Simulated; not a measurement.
All-electron atom: the neptunium ion Np49+ in [Kr] 4d8 (the NIST ground configuration). Calculated with a radial shooting solver on a logarithmic mesh with Libxc functionals: Dirac Kohn-Sham, PBE, spin-unpolarised, spherical densities, point nucleus; open shells are shared between the two j in proportion to 2j + 1.

Radial electron density D(r) = 4 pi r^2 rho(r):

```
   r/bohr * D(r) (the largest magnitude, 180, reaches the edge; | marks zero)
0.0006069 |   *
0.0006843 |    *
0.0007715 |    *
0.0008699 |     *
0.0009808 |      *
 0.001106 |        *
 0.001247 |         *
 0.001406 |           *
 0.001585 |            *
 0.001787 |              *
 0.001999 |                *
 0.002254 |                   *
 0.002541 |                     *
 0.002865 |                        *
  0.00323 |                           *
 0.003642 |                              *
 0.004107 |                                 *
  0.00463 |                                   *
 0.005221 |                                      *
 0.005886 |                                        *
 0.006637 |                                          *
 0.007483 |                                           *
 0.008437 |                                           *
 0.009513 |                                           *
  0.01073 |                                          *
  0.01209 |                                         *
  0.01363 |                                        *
  0.01537 |                                      *
  0.01733 |                                      *
  0.01954 |                                      *
  0.02204 |                                        *
  0.02465 |                                          *
  0.02779 |                                              *
  0.03133 |                                                 *
  0.03533 |                                                    *
  0.03983 |                                                      *
  0.04491 |                                                      *
  0.05063 |                                                   *
  0.05709 |                                                *
  0.06437 |                                             *
  0.07258 |                                           *
  0.08183 |                                            *
  0.09226 |                                               *
    0.104 |                                                  *
   0.1173 |                                                  *
   0.1322 |                                               *
   0.1491 |                                       *
   0.1681 |                              *
   0.1895 |                       *
   0.2137 |                     *
    0.241 |                     *
   0.2717 |                      *
   0.3039 |                      *
   0.3426 |                  *
   0.3863 |             *
   0.4356 |       *
   0.4911 |   *
   0.5537 |*
   0.6243 *
   0.7039 *
   0.7936 *
   0.8948 *
    1.009 *
```

D(r) has 4 maxima, at r = 0.00864, 0.0415, 0.113, 0.281 bohr, and minima at 0.0178, 0.0737, 0.221 bohr, inside which lie 2.07, 10.98, 29.18 electrons.

The run behind this took 0.12 s on one thread (processor not recorded).
